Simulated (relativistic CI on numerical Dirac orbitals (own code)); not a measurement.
Level scheme of Ra²⁸⁺

Method of calculation: Dirac-Coulomb-Breit CI, orbitals from a KLI potential per configuration, model QED, unscaled Slater integrals (own radial code, finite nucleus).

CI space (outside the closed core [Ar] 3d10 4s2): 4p⁶4d¹⁰4f¹⁴, 4p⁶4d¹⁰4f¹³5s, 4p⁶4d¹⁰4f¹²5s², 4p⁶4d¹⁰4f¹³5p, 4p⁶4d¹⁰4f¹²5s5p, 4p⁶4d¹⁰4f¹²5p², 4p⁶4d¹⁰4f¹²5s5d, 4p⁶4d¹⁰4f¹³5d, 4p⁶4d¹⁰4f¹²5p5d, 4p⁶4d⁹4f¹³5s², 4p⁶4d⁹4f¹⁴5s, 4p⁶4d¹⁰4f¹³5f, 4p⁶4d⁹4f¹³5s5p, 4p⁶4d¹⁰4f¹³6s, 4p⁶4d¹⁰4f¹²5d², 4p⁶4d¹⁰4f¹³6p, 4p⁶4d⁹4f¹⁴5p, 4p⁶4d⁹4f¹³5p², 4p⁶4d¹⁰4f¹³5g, 4p⁶4d⁹4f¹³5s5d, 4p⁶4d¹⁰4f¹³6d, 4p⁵4d¹⁰4f¹³5s², 4p⁶4d⁹4f¹³5p5d, 4p⁶4d⁸4f¹⁴5s², 4p⁶4d¹⁰4f¹³6f, 4p⁶4d⁹4f¹⁴5d, 4p⁶4d¹⁰4f¹³7s, 4p⁶4d¹⁰4f¹³7p, 4p⁵4d¹⁰4f¹³5s5p, 4p⁶4d⁸4f¹⁴5s5p, 4p⁶4d⁹4f¹³5d², 4p⁵4d¹⁰4f¹⁴5s, 4p⁶4d⁹4f¹⁴5f, 4p⁵4d¹⁰4f¹³5p², 4p⁶4d⁸4f¹⁴5p², 4p⁵4d¹⁰4f¹³5s5d. Levels of other configurations are missing.

```
No.     Configuration  Term  J  E (cm⁻¹)    %  Lifetime (s)
  1       4p⁶4d¹⁰4f¹⁴    ¹S  0         0  100              
  2     4p⁶4d¹⁰4f¹³5s   ³F°  4    869603  100              
  3     4p⁶4d¹⁰4f¹³5s   ³F°  3    875955   52              
  4     4p⁶4d¹⁰4f¹³5s   ³F°  2    937641  100      2.29e-04
  5     4p⁶4d¹⁰4f¹³5s   ¹F°  3    943501   52      1.92e-04
  6     4p⁶4d¹⁰4f¹³5p    ³D  3   1358135   59      2.98e-11
  7     4p⁶4d¹⁰4f¹³5p    ³G  4   1363149   43      2.91e-11
  8     4p⁶4d¹⁰4f¹³5p    ³G  3   1427508   76      2.93e-11
  9     4p⁶4d¹⁰4f¹³5p    ³F  2   1436713   41      2.83e-11
 10    4p⁶4d¹⁰4f¹²5s²    ³H  6   1797945   96              
 11     4p⁶4d¹⁰4f¹³5p    ³G  5   1799090  100      4.16e-12
 12     4p⁶4d¹⁰4f¹³5p    ¹D  2   1801470   51      4.34e-12
 13    4p⁶4d¹⁰4f¹²5s²    ³F  4   1809542   60      3.35e-07
 14     4p⁶4d¹⁰4f¹³5p    ¹F  3   1812383   43      4.10e-12
 15     4p⁶4d¹⁰4f¹³5p    ³F  4   1823100   72      3.92e-12
 16    4p⁶4d¹⁰4f¹²5s²    ¹D  2   1847567   50      7.92e-08
 17     4p⁶4d¹⁰4f¹³5p    ³D  1   1855745  100      4.41e-12
 18    4p⁶4d¹⁰4f¹²5s²    ³H  5   1862413   99      1.09e-04
 19     4p⁶4d¹⁰4f¹³5p    ³G  4   1872541   53      4.15e-12
 20    4p⁶4d¹⁰4f¹²5s²    ³F  4   1875201   35      3.25e-09
 21    4p⁶4d¹⁰4f¹²5s²    ³F  3   1878930   99      1.33e-05
 22     4p⁶4d¹⁰4f¹³5p    ³F  2   1881567   58      4.03e-12
 23     4p⁶4d¹⁰4f¹³5p    ³F  3   1889569   49      3.93e-12
 24    4p⁶4d¹⁰4f¹²5s²    ³P  0   1909244   73              
 25    4p⁶4d¹⁰4f¹²5s²    ³P  2   1914607   56      9.85e-06
 26    4p⁶4d¹⁰4f¹²5s²    ¹I  6   1929164   96      3.61e-04
 27    4p⁶4d¹⁰4f¹²5s²    ³H  4   1937377   64      4.35e-07
 28    4p⁶4d¹⁰4f¹²5s²    ³P  1   1940099   99              
 29    4p⁶4d¹⁰4f¹²5s²    ¹D  2   1976378   48      1.89e-07
 30    4p⁶4d¹⁰4f¹²5s²    ¹S  0   2066832   73              
 31  4f¹²(3H)5s<4H>5p   ⁵G°  6   2226569   44      1.78e-09
 32  4f¹²(3F)5s<4F>5p   ⁵D°  4   2239792   21      3.91e-09
 33  4f¹²(3H)5s<4H>5p   ³I°  7   2263155   42      8.49e-11
 34  4f¹²(3H)5s<2H>5p   ³I°  6   2264427   28      1.02e-10
 35  4f¹²(3H)5s<2H>5p   ³G°  5   2266669   31      9.02e-11
 36  4f¹²(3F)5s<4F>5p   ³G°  5   2275266   35      8.48e-11
 37  4f¹²(3F)5s<2F>5p   ³F°  3   2276460   25      8.98e-11
 38  4f¹²(1G)5s<2G>5p   ³H°  4   2276994   23      8.95e-11
 39  4f¹²(1D)5s<2D>5p   ³F°  2   2278485   27      1.95e-08
 40  4f¹²(3H)5s<4H>5p   ⁵I°  5   2296521   27      7.21e-10
 41   4p⁶4d¹⁰4f¹²5s5p   ³G°  4   2305537   23      8.64e-10
 42  4f¹²(3F)5s<4F>5p   ⁵G°  3   2307385   39      3.15e-10
 43  4f¹²(1D)5s<2D>5p   ³D°  1   2309679   46      9.49e-11
 44  4f¹²(1D)5s<2D>5p   ³F°  2   2314716   25      8.29e-11
 45  4f¹²(1D)5s<2D>5p   ³D°  3   2317235   25      1.06e-10
```

Energies count from the lowest computed level; ° marks odd parity; lifetimes are radiative, by E1, M1, E2, M2 decay to levels of this space only; some are left blank where a channel outside the calculation adds to the decay or the decay crosses a small, uncertain gap. Percentages are summed over parent terms; the parents shown are those of the largest component, closed shells are left out there, and <> holds an intermediate term.

The mean weight of the leading LS term, summed over parents, in these 45 levels is 57 %, and that of the leading jj configuration (from the same eigenvectors) 95 %, so jj coupling describes them better and the LS labels are nominal.

At this charge energies of transitions that change n are usually good to better than 1 %, and those within a shell (Δn = 0) to a few per cent.

LS names give the leading component of a level, which can be under half, so a name can repeat, a term be missing and a line seem to break the LS rules.

Cost: the calculation behind this took 11 s of wall time on one thread (processor not recorded).
